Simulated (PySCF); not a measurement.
# How methods differ on the ionisation energy of Sg⁷⁷⁺

Sg⁷⁷⁺ [Ar] 3d10 4s1 [4s1/2^1, M_J = 1/2] → Sg⁷⁸⁺ [Ar] 3d10, as a difference of total energies. Computed with PySCF 2.14 in an even-tempered Gaussian basis (15 s from 17 bohr⁻², ratio 2.8; 14 p from 22 bohr⁻², ratio 2.8; 8 d from 40 bohr⁻², ratio 2.8; 4 f from 86 bohr⁻², ratio 3), with the two-component X2C-1e Hamiltonian. Correlated levels: [Ne] frozen; the 60 highest virtual spinors dropped. "Screened" scales the spin-orbit matrix elements by Boettger's factors to mimic the two-electron term; Breit and QED terms are absent.

```
                    method  ionisation energy (eV)
           GHF (spin-free)                  6907.6
          GMP2 (spin-free)                  6909.1
 GHF (screened spin-orbit)                  6903.8
GMP2 (screened spin-orbit)                  6905.3
```

Breit and QED terms and the two-electron picture change are absent.

For comparison: 6950 ± 120 eV (theoretical estimate listed by NIST; NIST Atomic Spectra Database, ionization energies).
